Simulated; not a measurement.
A set of 12 reactions (ligand exchange), with CCSD(T)/CBS values in kJ/mol:

```json
{"reaction": "`B[CH2][SnH]([Cl])[Cl]` + H₂Se → `[Cl][SnH]([Cl])[SeH]` + `BC`", "ΔE": "-58.8"}
{"reaction": "`CO[SiH](Cl)C#N` + NH₃ → `CO[SiH](N)Cl` + `C#N`", "ΔE": "-27.2"}
{"reaction": "`CNBF` + HBr → `CNBBr` + H–F", "ΔE": "42.8"}
{"reaction": "`C[C](=O)[GeH2][F]` + HI → `[F][GeH2][I]` + `CC=O`", "ΔE": "-102.0"}
{"reaction": "`[Cl][Ga]([Cl])[SeH]` + `CC(C)(C)O` → `CC(C)(C)[O][Ga]([Cl])[Cl]` + H₂Se", "ΔE": "49.0"}
{"reaction": "`FCB(Cl)O[SiH3]` + NH₃ → `NB(Cl)O[SiH3]` + `CF`", "ΔE": "-103.1"}
{"reaction": "`N=C([SiH3])BO` + `O[SiH2][SiH3]` → `OBO[SiH2][SiH3]` + `N=C[SiH3]`", "ΔE": "-129.9"}
{"reaction": "`C[SiH2]C=O` + `[NH2][GeH3]` → `C[SiH2][NH][GeH3]` + `C=O`", "ΔE": "-76.3"}
{"reaction": "`C[SiH2]SP` + `BNC` → `BN(C)[SiH2]C` + `PS`", "ΔE": "23.8"}
{"reaction": "`O[SiH](O)O[SiH2]F` + `OC(O)F` → `OC(F)O[SiH2]F` + `O[SiH](O)O`", "ΔE": "18.8"}
{"reaction": "`CC[N](CC)[Hf]([OH])([Cl])[N](C)C` + NH₃ → `C[N](C)[Hf]([NH2])([OH])[Cl]` + `CCNCC`", "ΔE": "10.6"}
{"reaction": "`CN[SiH2]CCl` + H₂S → `S[SiH2]CCl` + CH₃NH₂", "ΔE": "-6.5"}
```

Gas-phase electronic energies from the program, PBE0-D4/def2-TZVP geometries. CBS: MP2 limit from def2 TZ/QZ plus the TZ coupled-cluster correction, frozen cores. This one scheme is used for every species. DFT in def2-TZVPP. B3LYP here is the variant with VWN-RPA as its local correlation; programs differ in this. Elements past krypton have def2 core potentials. For Br, Ga, Ge, Hf, I, Se, Sn outer-core shells are correlated without core-valence functions, which leaves a few kJ/mol of doubt a bond. Scalar relativity is left out up to krypton. One conformer a species, not always the lowest.

(1) Give the mean, mean absolute and largest difference (level minus CCSD(T)/CBS, kJ/mol) for: r2SCAN-D4, PBE0-D4, ωB97X-V, ωB97M-V, PBE, r2SCAN, B3LYP, HF/def2-TZVPP, MP2/def2-TZVPP, CCSD(T)/def2-TZVPP, HF/def2-QZVPP, MP2/def2-QZVPP, HF/CBS(def2), MP2/CBS(def2). (An estimate is asked.)

The largest T1 diagnostic in the set is 0.015, for `C=O` (customary mark 0.02).

CCSD(T)/CBS is a level of theory with its own doubt, and the functionals carry their triple-zeta basis error, so these figures describe this set and don't rank the functionals.

Results:

(1) The calculation gave: 
| level | mean | mean absolute | largest |
| --- | --- | --- | --- |
| r2SCAN-D4 | 0.7 | 3.8 | 10.4 |
| PBE0-D4 | 0.9 | 4.4 | 8.7 |
| ωB97X-V | -0.2 | 3.1 | 11.4 |
| ωB97M-V | 0.3 | 2.9 | 11.1 |
| PBE | 2.2 | 9.1 | -19.8 |
| r2SCAN | 0.3 | 4.9 | 11.2 |
| B3LYP | -1.3 | 7.9 | -31.5 |
| HF/def2-TZVPP | -7.0 | 14.7 | -45.9 |
| MP2/def2-TZVPP | -0.3 | 3.4 | 10.9 |
| CCSD(T)/def2-TZVPP | 1.1 | 3.3 | 7.0 |
| HF/def2-QZVPP | -7.4 | 15.2 | -46.4 |
| MP2/def2-QZVPP | -1.1 | 2.9 | 7.9 |
| HF/CBS(def2) | -7.4 | 15.2 | -46.5 |
| MP2/CBS(def2) | -1.4 | 3.3 | -8.1 |

Wall-clock times of runs on species here (2 to 28 atoms): PBE0-D4/def2-TZVPP single point (45 runs), 0.15 to 7 s each on 2 to 11 threads, plus one NVIDIA H100 GPU for 3 of the runs; B97M-V/def2-TZVPP single point (42 runs), 0.45 to 14 s each on 2 to 11 threads, plus one NVIDIA H100 GPU for 3 of the runs; MP2/def2-QZVPP single point (31 runs), 4.6 to 50 s each on 2 to 11 threads, plus one NVIDIA H100 GPU for 3 of the runs; PBE0-D4/def2-TZVP vibrational analysis (39 runs), 1.2 s to 4.1 min each on 2 to 4 threads, plus one NVIDIA H100 GPU for one of the runs. They ran on various AMD EPYC, Arm Neoverse and Intel Xeon processors (where recorded). Some hosts and some GPUs were shared with other jobs. The program was a development build.
